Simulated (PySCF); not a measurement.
How do the members of this family differ from one of them?

PySCF, wB97X-D/def2-SVPD, density fitting, gas phase; each molecule at its own PBE0-D3(BJ)/def2-SVP geometry, one conformer. Singlet excitations by full TDDFT with frozen cores, triplets by Tamm–Dancoff TDDFT and ionisation energies by ΔSCF, from the lowest of the holes tried. 

Torsions of the conformers computed, which needn't be the lowest (atom-mapped SMILES):
- `[CH3:1][CH2:2][BH2-:3][n+:4]1[cH:5][cH:6][cH:7][cH:8][cH:9]1`: C1–C2–B3–N4 180°, C2–B3–N4–C5 88°
- `[CH3:1][O:2][CH2:3][BH2-:4][n+:5]1[cH:6][cH:7][cH:8][cH:9][cH:10]1`: C1–O2–C3–B4 -179°, O2–C3–B4–N5 59°, C3–B4–N5–C6 -69°
- `[SiH3:1][S:2][BH2-:3][n+:4]1[cH:5][cH:6][cH:7][cH:8][cH:9]1`: Si1–S2–B3–N4 81°, S2–B3–N4–C5 19°
- `[F:1][CH2:2][BH2-:3][n+:4]1[cH:5][cH:6][cH:7][cH:8][cH:9]1`: F1–C2–B3–N4 -68°, C2–B3–N4–C5 43°
- `[F:1][CH:2]([F:3])[BH2-:4][n+:5]1[cH:6][cH:7][cH:8][cH:9][cH:10]1`: F1–C2–B4–N5 -58°, C2–B4–N5–C6 -86°
- `[F:1][B:2]([F:3])[BH2-:4][n+:5]1[cH:6][cH:7][cH:8][cH:9][cH:10]1`: F1–B2–B4–N5 -168°, B2–B4–N5–C6 113°
- `[CH3:1][CH:2]([CH3:3])[BH2-:4][n+:5]1[cH:6][cH:7][cH:8][cH:9][cH:10]1`: C1–C2–B4–N5 64°, C2–B4–N5–C6 88°
- `[SiH3:1][N:2]([SiH3:3])[BH2-:4][n+:5]1[cH:6][cH:7][cH:8][cH:9][cH:10]1`: Si1–N2–B4–N5 97°, N2–B4–N5–C6 4°
- `[OH:1][B:2]([OH:3])[BH2-:4][n+:5]1[cH:6][cH:7][cH:8][cH:9][cH:10]1`: O1–B2–B4–N5 176°, B2–B4–N5–C6 82°, H–O1–B2–O3 180°, H–O3–B2–O1 0°

Reference: `CC[BH2-][n+]1ccccc1`, with HOMO energy -8.81 eV, LUMO energy -0.31 eV, lowest singlet excitation 4.80 eV, lowest triplet excitation 3.99 eV, mean polarisability 108.5 au, dipole moment 6.79 D and vertical ionisation energy 8.89 eV.

Changes against it:

```csv
molecule,Δ HOMO energy (eV),Δ LUMO energy (eV),Δ lowest singlet excitation (eV),Δ lowest triplet excitation (eV),Δ mean polarisability (au),Δ dipole moment (D),Δ vertical ionisation energy (eV)
FC(F)[BH2-][n+]1ccccc1,-0.60,-0.11,+0.40,+0.21,-15.1,-0.83,+0.76
FB(F)[BH2-][n+]1ccccc1,-0.21,-0.18,-0.07,-0.16,-13.3,+0.80,+0.35
CC(C)[BH2-][n+]1ccccc1,+0.18,+0.02,-0.13,-0.06,+10.4,-0.63,-0.26
[SiH3]N([SiH3])[BH2-][n+]1ccccc1,+0.30,-0.09,-0.27,+0.10,+33.1,+0.18,-0.50
OB(O)[BH2-][n+]1ccccc1,+0.49,+0.13,-0.43,-0.42,-2.9,-1.57,-0.47
```

Rows whose labels were lost:

```
row  Δ HOMO energy (eV)  Δ LUMO energy (eV)  Δ lowest singlet excitation (eV)  Δ lowest triplet excitation (eV)  Δ mean polarisability (au)  Δ dipole moment (D)  Δ vertical ionisation energy (eV)
  P               +0.60               -0.23                             -0.65                             +0.07                       +20.7                +0.92                              -0.54
  Q               -0.45               -0.05                             +0.32                             +0.11                       -14.1                -0.14                              +0.60
  R               +0.08               +0.14                             +0.19                             +0.14                        +3.5                -1.00                              +0.04
```

Problem. Which row belongs to which of `COC[BH2-][n+]1ccccc1`, `[SiH3]S[BH2-][n+]1ccccc1` and `FC[BH2-][n+]1ccccc1`?

Solution. P = `[SiH3]S[BH2-][n+]1ccccc1`, Q = `FC[BH2-][n+]1ccccc1` and R = `COC[BH2-][n+]1ccccc1`. P and Q are told apart most clearly by the mean polarisability (+20.7 against -14.1 au); P and R are told apart most clearly by the mean polarisability (+20.7 against +3.5 au); Q and R are told apart most clearly by the mean polarisability (-14.1 against +3.5 au); Q lies nearest to the labelled row of `FC(F)[BH2-][n+]1ccccc1`.

Problem. Which row has the smallest HOMO–LUMO gap and which the largest, and does the HOMO or the LUMO shift more there?

Solution. Smallest, counted from the reference: P, -0.83 eV (HOMO +0.60, LUMO -0.23), the larger shift being that of the HOMO. Largest: `FC(F)[BH2-][n+]1ccccc1`, +0.49 eV (HOMO -0.60, LUMO -0.11), the larger shift being that of the HOMO.

Problem. Fit a straight line for the change of the HOMO energy against that of the lowest singlet excitation over the labelled rows, and test it on P, Q and R.

Solution. Over the 5 labelled rows the slope is -1.35 eV/eV, the intercept -0.10 eV, r = -0.96 and the standard error 0.14 eV. P: predicted +0.77, computed +0.60 eV; Q: predicted -0.53, computed -0.45 eV; R: predicted -0.36, computed +0.08 eV. The mean miss is 0.23 eV, against 0.37 eV for guessing the labelled rows' mean: the line helps only a little.

Time and hardware: 9 timed runs behind this (TDDFT wB97X-D/def2-SVPD; inputs of 17 to 24 atoms) needed 4.7 to 15 min of wall time each (median 12 min), on one thread of various Arm Neoverse and Intel Xeon processors. The hosts were shared, so the times are rough.
